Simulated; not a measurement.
Relaxation of GeF(CH3)3 (start shape: square planar, trans C/C, C/F). Method: PBE0/def2-TZVP, restricted as run.

Input:
```yaml
crystal:
  periodic: [false, false, false]
  atoms:
    - { symbol: Ge, position_ang: [0.0, -0.5052, 0.0] }
    - { symbol: C, position_ang: [1.9311, -0.5052, 0.0] }
    - { symbol: H, position_ang: [2.295, -0.5052, 1.0275] }
    - { symbol: H, position_ang: [2.295, -1.395, -0.5137] }
    - { symbol: H, position_ang: [2.295, 0.3847, -0.5137] }
    - { symbol: C, position_ang: [0.0, 1.426, 0.0] }
    - { symbol: H, position_ang: [0.0, 1.7898, -1.0275] }
    - { symbol: H, position_ang: [-0.8898, 1.7898, 0.5137] }
    - { symbol: H, position_ang: [0.8898, 1.7898, 0.5137] }
    - { symbol: C, position_ang: [-1.9311, -0.5052, 0.0] }
    - { symbol: H, position_ang: [-2.295, -0.5052, -1.0275] }
    - { symbol: H, position_ang: [-2.295, -1.395, 0.5137] }
    - { symbol: H, position_ang: [-2.295, 0.3847, 0.5137] }
    - { symbol: F, position_ang: [0.0, -2.2491, 0.0] }
basis:
  gaussian: { orbitals: def2-TZVP }
hamiltonian:
  xc: pbe0
magnetization:
  spin_polarized: false
relax:
  f_tol: 0.004
  max_steps: 150
  escape_saddle: false
```

Output:

```
[...]
relax step  17: F+E_penalty+E_count = -62483.68663608 eV  Δ(F+E_penalty+E_count) = -2.450e-2 eV  max|allowed force component| = 4.529e-2 eV/Å  Δτ_max = 0.1361 Å  (29 SCF iters, accepted)
these checks for a lower state are left out or cut short: starts, cluster_reference, orbital_swaps, neighbouring_geometries, increment
integrals: 0.18 GiB planned
1493 factors; their error is unknown
mean field: 1.54 GiB planned
mean field -62483.69118190 eV, -2296.2332979677 hartree, gradient 1.7e-5 eV, S^2 0.000000; 0 other end points of the search recorded, 0 dependent functions left out
the calculation of the forces begins
reference -62483.69121489 eV, -2296.2332991800 hartree; 34, 34 occupied and 192, 192 virtual orbitals, 1493 factors
relax step  18: F+E_penalty+E_count = -62483.69118190 eV  Δ(F+E_penalty+E_count) = -4.546e-3 eV  max|allowed force component| = 8.482e-3 eV/Å  Δτ_max = 0.0981 Å  (29 SCF iters, accepted)
these checks for a lower state are left out or cut short: starts, cluster_reference, orbital_swaps, neighbouring_geometries, increment
integrals: 0.18 GiB planned
1493 factors; their error is unknown
mean field: 1.54 GiB planned
mean field -62483.67994053 eV, -2296.2328848550 hartree, gradient 1.8e-5 eV, S^2 0.000000; 0 other end points of the search recorded, 0 dependent functions left out
the calculation of the forces begins
reference -62483.67997354 eV, -2296.2328860681 hartree; 34, 34 occupied and 192, 192 virtual orbitals, 1493 factors
relax step  19: F+E_penalty+E_count = -62483.67994053 eV  Δ(F+E_penalty+E_count) = +1.124e-2 eV  max|allowed force component| = 5.392e-1 eV/Å  Δτ_max = 0.1958 Å  (28 SCF iters, rejected (line search))
these checks for a lower state are left out or cut short: starts, cluster_reference, orbital_swaps, neighbouring_geometries, increment
integrals: 0.18 GiB planned
1493 factors; their error is unknown
mean field: 1.54 GiB planned
mean field -62483.69324163 eV, -2296.2333736616 hartree, gradient 1.7e-5 eV, S^2 0.000000; 0 other end points of the search recorded, 0 dependent functions left out
the calculation of the forces begins
reference -62483.69327460 eV, -2296.2333748730 hartree; 34, 34 occupied and 192, 192 virtual orbitals, 1493 factors
relax step  20: F+E_penalty+E_count = -62483.69324163 eV  Δ(F+E_penalty+E_count) = -2.060e-3 eV  max|allowed force component| = 1.323e-2 eV/Å  Δτ_max = 0.0698 Å  (29 SCF iters, accepted)
these checks for a lower state are left out or cut short: starts, cluster_reference, orbital_swaps, neighbouring_geometries, increment
integrals: 0.18 GiB planned
1493 factors; their error is unknown
mean field: 1.54 GiB planned
mean field -62483.69347876 eV, -2296.2333823757 hartree, gradient 1.6e-5 eV, S^2 0.000000; 0 other end points of the search recorded, 0 dependent functions left out
the calculation of the forces begins
reference -62483.69351167 eV, -2296.2333835851 hartree; 34, 34 occupied and 192, 192 virtual orbitals, 1493 factors
relax step  21: F+E_penalty+E_count = -62483.69347876 eV  Δ(F+E_penalty+E_count) = -2.371e-4 eV  max|allowed force component| = 1.746e-1 eV/Å  Δτ_max = 0.0975 Å  (29 SCF iters, accepted)
these checks for a lower state are left out or cut short: starts, cluster_reference, orbital_swaps, neighbouring_geometries, increment
integrals: 0.18 GiB planned
1493 factors; their error is unknown
mean field: 1.54 GiB planned
mean field evaluation 160: about -62483.4357 eV, gradient 7.0e-1 eV
mean field -62483.69492552 eV, -2296.2334355433 hartree, gradient 1.7e-5 eV, S^2 0.000000; 0 other end points of the search recorded, 0 dependent functions left out
the calculation of the forces begins
reference -62483.69495840 eV, -2296.2334367517 hartree; 34, 34 occupied and 192, 192 virtual orbitals, 1493 factors
relax step  22: F+E_penalty+E_count = -62483.69492552 eV  Δ(F+E_penalty+E_count) = -1.447e-3 eV  max|allowed force component| = 3.049e-2 eV/Å  Δτ_max = 0.0067 Å  (31 SCF iters, accepted)
these checks for a lower state are left out or cut short: starts, cluster_reference, orbital_swaps, neighbouring_geometries, increment
integrals: 0.18 GiB planned
1493 factors; their error is unknown
mean field: 1.54 GiB planned
mean field -62483.69524727 eV, -2296.2334473674 hartree, gradient 1.7e-5 eV, S^2 0.000000; 0 other end points of the search recorded, 0 dependent functions left out
the calculation of the forces begins
reference -62483.69528013 eV, -2296.2334485751 hartree; 34, 34 occupied and 192, 192 virtual orbitals, 1493 factors
relax step  23: F+E_penalty+E_count = -62483.69524727 eV  Δ(F+E_penalty+E_count) = -3.217e-4 eV  max|allowed force component| = 7.158e-3 eV/Å  Δτ_max = 0.0214 Å  (29 SCF iters, accepted)
these checks for a lower state are left out or cut short: starts, cluster_reference, orbital_swaps, neighbouring_geometries, increment
integrals: 0.18 GiB planned
1493 factors; their error is unknown
mean field: 1.54 GiB planned
mean field -62483.69546427 eV, -2296.2334553419 hartree, gradient 1.7e-5 eV, S^2 0.000000; 0 other end points of the search recorded, 0 dependent functions left out
the calculation of the forces begins
reference -62483.69549713 eV, -2296.2334565497 hartree; 34, 34 occupied and 192, 192 virtual orbitals, 1493 factors
relax step  24: F+E_penalty+E_count = -62483.69546427 eV  Δ(F+E_penalty+E_count) = -2.170e-4 eV  max|allowed force component| = 3.624e-2 eV/Å  Δτ_max = 0.0514 Å  (28 SCF iters, accepted)
these checks for a lower state are left out or cut short: starts, cluster_reference, orbital_swaps, neighbouring_geometries, increment
integrals: 0.18 GiB planned
1493 factors; their error is unknown
mean field: 1.54 GiB planned
mean field -62483.69554775 eV, -2296.2334584097 hartree, gradient 1.7e-5 eV, S^2 0.000000; 0 other end points of the search recorded, 0 dependent functions left out
the calculation of the forces begins
reference -62483.69558060 eV, -2296.2334596172 hartree; 34, 34 occupied and 192, 192 virtual orbitals, 1493 factors
relax step  25: F+E_penalty+E_count = -62483.69554775 eV  Δ(F+E_penalty+E_count) = -8.348e-5 eV  max|allowed force component| = 6.747e-3 eV/Å  Δτ_max = 0.0031 Å  (31 SCF iters, accepted)
these checks for a lower state are left out or cut short: starts, cluster_reference, orbital_swaps, neighbouring_geometries, increment
integrals: 0.18 GiB planned
1493 factors; their error is unknown
mean field: 1.54 GiB planned
mean field evaluation 192: about -62483.6956 eV, gradient 2.3e-3 eV
mean field -62483.69555636 eV, -2296.2334587264 hartree, gradient 1.7e-5 eV, S^2 0.000000; 0 other end points of the search recorded, 0 dependent functions left out
the calculation of the forces begins
reference -62483.69558922 eV, -2296.2334599337 hartree; 34, 34 occupied and 192, 192 virtual orbitals, 1493 factors
relax step  26: F+E_penalty+E_count = -62483.69555636 eV  Δ(F+E_penalty+E_count) = -8.616e-6 eV  max|allowed force component| = 1.742e-4 eV/Å  Δτ_max = 0.0019 Å  (31 SCF iters, accepted)
integrals: 0.18 GiB planned
1493 factors; their error is unknown
mean field: 1.54 GiB planned
mean field -62483.69555636 eV, -2296.2334587264 hartree, gradient 2.5e-5 eV, S^2 0.000000; 1 other end points of the search recorded, 0 dependent functions left out
the calculation of the forces begins
reference -62483.69558922 eV, -2296.2334599337 hartree; 34, 34 occupied and 192, 192 virtual orbitals, 1493 factors
Total energy: -62483.69558922 eV, -2296.2334599337 hartree
Atom 0 at    -0.009733    -0.133498     0.346273 Å, force    -0.000026    -0.000038    -0.000148 eV/Å
Atom 1 at     1.614607    -0.863989    -0.433019 Å, force    -0.000020     0.000062     0.000064 eV/Å
Atom 2 at     2.483859    -0.544751     0.143591 Å, force     0.000002     0.000005    -0.000134 eV/Å
Atom 3 at     1.575249    -1.954133    -0.430152 Å, force    -0.000034     0.000004     0.000060 eV/Å
Atom 4 at     1.735202    -0.522314    -1.463230 Å, force    -0.000075    -0.000102     0.000044 eV/Å
Atom 5 at     0.030797     1.799566     0.548861 Å, force    -0.000064    -0.000041     0.000042 eV/Å
Atom 6 at     0.056039     2.288850    -0.427143 Å, force     0.000174    -0.000100     0.000059 eV/Å
Atom 7 at    -0.856021     2.139225     1.085676 Å, force    -0.000090     0.000069    -0.000171 eV/Å
Atom 8 at     0.915669     2.099771     1.111754 Å, force    -0.000063     0.000010     0.000143 eV/Å
Atom 9 at    -1.634723    -0.789309    -0.495596 Å, force     0.000143    -0.000009     0.000099 eV/Å
Atom 10 at    -1.696781    -0.448386    -1.531231 Å, force    -0.000023     0.000109     0.000126 eV/Å
Atom 11 at    -1.648010    -1.880056    -0.486811 Å, force     0.000047     0.000024    -0.000122 eV/Å
Atom 12 at    -2.510312    -0.425392     0.043738 Å, force     0.000022    -0.000084     0.000103 eV/Å
Atom 13 at    -0.055843    -0.765884     1.987189 Å, force     0.000006     0.000092    -0.000164 eV/Å
Dipole moment:     0.014091     0.193395    -0.501849 e Å
```

Vibrations at the relaxed geometry, end of the output:

```
Atom 6 at     0.056039     2.288850    -0.427143 Å, force     0.000248    -0.000032     0.000099 eV/Å
Atom 7 at    -0.856021     2.139225     1.085676 Å, force    -0.000060     0.000088    -0.000129 eV/Å
Atom 8 at     0.915669     2.099771     1.111754 Å, force    -0.000085     0.000004     0.000190 eV/Å
Atom 9 at    -1.634723    -0.789308    -0.495596 Å, force     0.000019    -0.000038     0.000135 eV/Å
Atom 10 at    -1.696781    -0.448386    -1.531231 Å, force     0.000000     0.000010     0.000080 eV/Å
Atom 11 at    -1.648010    -1.880056    -0.486811 Å, force     0.000053     0.000005    -0.000086 eV/Å
Atom 12 at    -2.510312    -0.425392     0.043738 Å, force     0.000005    -0.000088     0.000096 eV/Å
Atom 13 at    -0.055843    -0.765884     1.987189 Å, force     0.000036     0.000203    -0.000338 eV/Å
Dipole moment:     0.014089     0.193402    -0.501848 e Å
Vibrations: 98.53 112.00 112.89 166.31 166.35 180.59 214.59 214.60 578.19 624.51 624.54 667.08 706.82 755.12 755.23 837.72 838.54 838.58 1262.07 1262.19 1269.71 1442.35 1448.64 1448.70 1453.87 1453.94 1464.08 3060.47 3060.48 3061.92 3148.32 3148.33 3149.87 3157.29 3157.95 3157.95 cm⁻¹, zero-point energy 3.043832 eV
```

Outcome: the intended bonds are there, in a shape that is tetrahedral; minimum. Bonds are judged by distance (1.2 times the sum of covalent radii, 1.32 for bridging hydrogen, 1.5 where pieces are held stiffly; atoms across a flat four-ring of two O, N, S or halogen bridges, and doubly bridged s-block atoms, are not joined).
